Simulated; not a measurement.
Consider the redistribution: `C=C[Se]CO` + `Cl[SiH2]S[SiH2]Cl` → `OC[SeH]` + `C=C[SiH](Cl)S[SiH2]Cl`.

Calculated with an electronic-structure code (gas phase, PBE0-D4/def2-TZVP geometries, no zero-point term in ΔE). CBS: MP2 limit from def2 TZ/QZ plus the TZ coupled-cluster correction, frozen cores. For Se outer-core shells are correlated without core-valence functions, which leaves a few kJ/mol of doubt a bond. Scalar relativity is left out up to krypton. One conformer a species, not always the lowest.

`C=C[Se]CO`:

Cartesian coordinates in Å:
```
C 0.200 -2.256 -0.049
C 0.200 -1.021 0.435
Se -1.331 0.091 0.513
C -0.378 1.767 0.152
O -0.095 2.004 -1.188
H -0.682 -2.697 -0.501
H 1.091 -2.871 0.009
H 1.094 -0.594 0.884
H -1.037 2.563 0.496
H 0.520 1.748 0.780
H 0.417 1.266 -1.532
```

`Cl[SiH2]S[SiH2]Cl`:

Z-matrix (Å, degrees):
```
Si
S 1 2.129
Cl 1 2.051 2 112.0
H 1 1.476 2 111.5 3 120.1
H 1 1.478 2 105.3 3 -118.3
Si 2 2.129 1 100.8 3 -53.1
Cl 6 2.051 2 112.0 1 -53.2
H 6 1.476 2 111.5 1 66.9
H 6 1.478 2 105.3 1 -171.5
```

`OC[SeH]`:

Z-matrix (Å, degrees):
```
C
Se 1 1.972
O 1 1.389 2 115.1
H 1 1.089 2 105.2 3 -117.8
H 1 1.093 2 106.5 3 126.5
H 2 1.469 1 94.9 3 -93.9
H 3 0.961 1 109.0 2 57.7
```

`C=C[SiH](Cl)S[SiH2]Cl`:

```xyz
13

C    -1.741   -1.073   -0.443
C    -0.997   -0.748    0.610
Si   -0.550    0.982    1.075
Cl   -1.422    2.281   -0.258
S     1.569    1.248    1.130
Si    2.085    0.292   -0.698
Cl    2.375   -1.728   -0.461
H    -1.966   -2.108   -0.685
H    -2.152   -0.318   -1.106
H    -0.597   -1.541    1.239
H    -1.003    1.361    2.431
H     1.024    0.479   -1.710
H     3.374    0.874   -1.126
```

| species | SCS-MP2/def2-QZVPP energy (Eh) |
| --- | --- |
| `C=C[Se]CO` | -2593.20326 |
| `Cl[SiH2]S[SiH2]Cl` | -1897.88286 |
| `OC[SeH]` | -2515.96074 |
| `C=C[SiH](Cl)S[SiH2]Cl` | -1975.14098 |

Problem. Work out ΔE.

Solution. ΔE = (-2515.96074) + (-1975.14098) − (-2593.20326) − (-1897.88286) = -0.01560 Eh = -9.8 kcal/mol. CCSD(T)/CBS gives -10.6 kcal/mol.

Largest T1 diagnostic among the species: 0.011.

From PBE to PBE0 (25 % exact exchange), in def2-TZVPP and without D4, ΔE moves by −1.0 kcal/mol. The D4 term adds −1.7 kcal/mol with B3LYP and −1.1 kcal/mol with PBE0; it sums over pairs of atoms, weighted by their polarisabilities, and B3LYP, whose exchange is more repulsive, gets the larger term.

B3LYP here is the variant with VWN-RPA as its local correlation; programs differ in this.

Wall-clock times of runs on species here (7 to 13 atoms): PBE0-D4/def2-TZVPP single point (4 runs), 2 to 9.5 s each on 2 to 4 threads, plus one NVIDIA H100 GPU for one of the runs; MP2/def2-QZVPP single point (4 runs), 3.1 to 79 s each on 2 to 4 threads, plus one NVIDIA H100 GPU for 2 of the runs; PBE0-D4/def2-TZVP relaxation (4 runs), 10 s to 2.5 min each on 2 to 4 threads, plus one NVIDIA H100 GPU for 2 of the runs; CCSD(T)/def2-TZVPP single point (4 runs), 3.4 s to 6.7 min each on 2 to 4 threads, plus one NVIDIA H100 GPU for 2 of the runs; PBE0-D4/def2-TZVP vibrational analysis (2 runs), 61 s to 8.1 min each on 2 to 4 threads. They ran on AMD EPYC 7R13 or Arm Neoverse V2 (where recorded). Some hosts and some GPUs were shared with other jobs. The program was a development build.
